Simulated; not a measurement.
CH6AlClOSi. The species carries charge 0 and has multiplicity 1. The bonds changed during the relaxation, so this is another structure than the one it started from.

```xyz
11

O     1.268    0.918    1.492
C     0.090    1.286    1.079
Cl    0.167    2.012   -1.157
Al   -0.994    0.276   -0.288
Si   -0.047   -1.882   -0.949
H     1.771    1.638    1.899
H    -0.211    2.285    1.414
H    -2.544    0.601   -0.188
H    -0.518   -2.995   -0.071
H    -0.426   -2.254   -2.344
H     1.444   -1.886   -0.887
```

Problem. What are the harmonic wavenumbers in cm⁻¹ at PBE0-D4/def2-TZVP (finite differences of forces, unscaled)? (An estimate is asked.)

Solution. Computed: 59, 74, 93, 121, 262, 333, 375, 388, 432, 460, 514, 555, 625, 668, 867, 939, 940, 992, 1245, 1348, 1477, 1912, 2185, 2193, 2197, 3076, 3739.

Problem. Is this a minimum?

Solution. Yes, all 27 modes are real.

Problem. Give the ideal-gas thermochemistry at 298.15 K and 1 bar (rigid rotor, harmonic oscillator; point group C1, symmetry number 1).

Solution. Zero-point energy 167.9 kJ/mol; H(298) − E = 193.5 kJ/mol; entropy 390.2 J/(mol·K), of which translation 169.0, rotation 119.5, vibration 101.7; G(298) − E = 77.2 kJ/mol. Modes under 100 cm⁻¹ are hindered rotations or soft bends, so the harmonic entropy is rough.

Wall times of runs on this molecule (11 atoms): PBE0-D4/def2-TZVP relaxation, 74 s; PBE0-D4/def2-TZVP vibrational analysis, 3.3 min. They ran on 4 threads of Arm Neoverse V2. The hosts were shared, and the program was a development build.
